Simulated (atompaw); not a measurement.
**Pseudopotential generation for Cd: PAW (atompaw), LDA (PW92), scalar-relativistic.**

| Property | Result |
| --- | --- |
| Element | Cd (Z = 48) |
| Generator | atompaw 4.2.0.5 |
| Type | PAW |
| Functional | LDA (PW92) |
| Relativity | scalar-relativistic |
| Frozen core | [Kr] |
| Valence charge | 12 |
| Reference configuration | 4d10 5s1.5 5p0 (charge +0.5) |
| Partial waves | 5s (bound): rc 2.35 bohr; 5s channel at 0.05 Ry: rc 2.35 bohr; 5p (bound, empty): rc 2.35 bohr; 5p channel at 0.8 Ry: rc 2.35 bohr; 4d (bound): rc 2.35 bohr; 4d channel at 0.1 Ry: rc 1.35 bohr |
| Local potential | vpsmatchnc scheme with l = 3 at 0.5 Ry, radius 1.80 bohr |
| Core correction | smooth core density matched at 1.80 bohr |
| Augmentation charge | besselshape compensation charge, radius 2.30 bohr; PAW radius 2.35 bohr; waves and projectors: custom rrkj gramschmidtortho |

All-electron outer shells of the reference configuration (LDA (PW92), scalar-relativistic, ld1.x):

```json
{"shell": "4p", "level (eV)": "-71.28", "outermost node (bohr)": "0.43", "outermost maximum (bohr)": "0.84"}
{"shell": "4d", "level (eV)": "-16.16", "outermost node (bohr)": "0.42", "outermost maximum (bohr)": "0.98"}
{"shell": "5s", "level (eV)": "-9.58", "outermost node (bohr)": "1.06", "outermost maximum (bohr)": "2.26"}
{"shell": "5p", "level (eV)": "-4.31", "outermost node (bohr)": "1.19", "outermost maximum (bohr)": "2.98"}
```

Problem. Is a potential produced?

Solution. No. atompaw 4.2.0.5 stopped with "atompaw: The overlap operator has at least one negative eigenvalue!": the overlap operator built from these waves and projectors is not positive definite.

Cost: the atompaw run behind this lasted 3.2 s of wall time on one thread (processor not recorded).
